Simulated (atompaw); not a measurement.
**Cutoff test, N (Z = 7), PAW (atompaw)**

* Element: N (Z = 7)
* Generator: atompaw 4.2.0.5
* Type: PAW
* Functional: PBE
* Relativity: non-relativistic
* Frozen core: [He]
* Valence charge: 5
* Reference configuration: 2s2 2p2.5 (charge +0.5)
* Partial waves: 2s (bound): rc 1.70 bohr; 2s channel at -1.5 Ry: rc 1.70 bohr; 2p (bound): rc 1.70 bohr; 2p channel at -0.25 Ry: rc 1.70 bohr
* Local potential: vpsmatchnc scheme with l = 2 at 0 Ry, radius 1.15 bohr
* Core correction: smooth core density matched at 1.10 bohr
* Augmentation charge: sinc compensation charge, radius 1.35 bohr; PAW radius 1.70 bohr; waves and projectors: custom polynom vanderbiltortho

The pseudo-atom Hamiltonian at the reference potential is diagonalised in spherical Bessel functions j_l(qr) that vanish at 20 bohr, with q² up to the cutoff. All-electron valence levels (Ry): 2s -1.8444, 2p -0.9885.

Q: How do the lowest levels (Ry) of each channel move with the cutoff, and are there ghosts?

A:

```csv
cutoff (Ry),s #1,p #1,p #2,d #1,d #2,f #1,f #2,Σ f·Δε (mRy)
8,-1.8218,-0.6550,-0.0698,-0.0136,0.0709,0.0421,0.1663,879.1
12,-1.8421,-0.8730,-0.0824,-0.0136,0.0708,0.0421,0.1663,293.4
18,-1.8443,-0.9767,-0.0880,-0.0136,0.0707,0.0421,0.1663,29.5
25,-1.8443,-0.9879,-0.0886,-0.0137,0.0707,0.0421,0.1663,1.7
35,-1.8444,-0.9881,-0.0886,-0.0137,0.0707,0.0421,0.1663,0.9
45,-1.8444,-0.9884,-0.0886,-0.0137,0.0707,0.0421,0.1663,0.2
400,-1.8444,-0.9885,-0.0886,-0.0137,0.0707,0.0421,0.1663,0.0
```

Result: no extra level below or beside the all-electron valence levels (s, p, d, f tested); 10 mRy is reached at 21 Ry and 1 mRy at 35 Ry.

Run time: the atompaw run behind this needed 0.27 s (wall time) on one thread (processor not recorded).
